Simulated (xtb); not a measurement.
The xtb input:
```
$ xtb mol.xyz --gfn 2 --uhf 1 --opt vtight --json

# file mol.xyz
7

C     -0.66601370    -0.17380703     0.11365140
C      0.64957052     0.42397540    -0.10962604
I      2.32848194    -0.63380784    -0.38728783
H     -1.07206663     0.17476025     1.03585938
H     -1.36139677     0.07886743    -0.72353971
H     -0.61031613    -1.19734144     0.14813466
H      0.79677628     1.47281418    -0.03585559
```

Question: Give the dipole moment at the level GFN2-xTB in xtb 6.7.1.

Answer: 2.77 D

Question: Give the total energy at the end of the optimisation at the level GFN2-xTB.

Answer: -10.051167 Ha
